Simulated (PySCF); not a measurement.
Members of one family of related compounds. Method: TDDFT PBE0/def2-SVPD, vertical, gas phase, core orbitals frozen in the response (PySCF 2.14.0, density-fitted response routines). Geometries: PBE0-D3(BJ)/def2-SVP; one conformer of each isolated species. Triplets are in the Tamm–Dancoff approximation.

Task: Rank by computed LUMO energy, highest first.
A. `c1ccc(C2C[SiH2]C2)nc1`
B. `COB(OC)C1C[SiH2]C1`
C. `CC(=S)C1C[SiH2]C1`
D. `FC(F)(F)C(F)(F)C1C[SiH2]C1`
E. `C1C(C[SiH2]1)B`
F. `CSC1C[SiH2]C1`
G. `C1=CC=C(C2C[SiH2]C2)C=C1`

Result: B (0.26 eV), F (0.10 eV), D (-0.03 eV), E (-0.24 eV), G (-0.38 eV), A (-0.77 eV), C (-1.98 eV).

```csv
SMILES,LUMO (eV),gap (eV),α (au),T1 (eV),first f ≥ 0.01 (nm),S1 mainly
COB(OC)C1C[SiH2]C1,0.26,7.68,106.5,6.08,172,H→L (75%)
CSC1C[SiH2]C1,0.10,6.36,97.1,4.74,216,H→L (76%)
FC(F)(F)C(F)(F)C1C[SiH2]C1,-0.03,8.58,87.5,6.71,172,H→L (96%)
BC1C[SiH2]C1,-0.24,7.17,76.1,5.36,212,H→L (98%)
c1ccc(C2C[SiH2]C2)cc1,-0.38,6.60,128.7,4.00,210,H→L+1 (39%)
c1ccc(C2C[SiH2]C2)nc1,-0.77,6.50,123.4,4.11,227,H→L (96%)
CC(=S)C1C[SiH2]C1,-1.98,4.35,108.0,2.13,243,H→L (100%)
```

H and L stand for HOMO and LUMO.


Run times: 7 timed runs behind this (TDDFT PBE0/def2-SVPD; inputs of 14 to 22 atoms) needed 73 s to 17 min of wall time each (median 3.8 min), on one thread of various Arm Neoverse processors. The hosts were shared with other jobs, which can slow a run.
